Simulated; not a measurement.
Results at the PBE0-D4/def2-TZVP geometry: HOMO–LUMO gap (PBE0/def2-TZVPP) 7.23 eV; HOMO–LUMO gap (ωB97M-V/def2-TZVPP) 11.49 eV; size of the dipole moment (B3LYP/def2-TZVPP) 0.36 D.

Which molecule gave them?
A. `C=C1CCCC1=C`
B. `Ic1ccc2ccccc2c1`
C. `C=CC(C=C)=CC`
D. `C1=C[C@H]2CC[C@@H]1C2`

D. The others give `C=C1CCCC1=C`: 5.48, 9.64, 0.75; `Ic1ccc2ccccc2c1`: 4.98, 8.81, 1.81; `C=CC(C=C)=CC`: 5.44, 9.50, 0.79.

B3LYP here is the variant with VWN-RPA as its local correlation; programs differ in this.

Wall-clock times of runs on species here: PBE0-D4/def2-TZVP relaxation (4 runs), 11 to 60 s each. They ran on one NVIDIA H100 GPU, with 2 to 4 threads of AMD EPYC 7R13. Shared hosts and GPUs; development build.
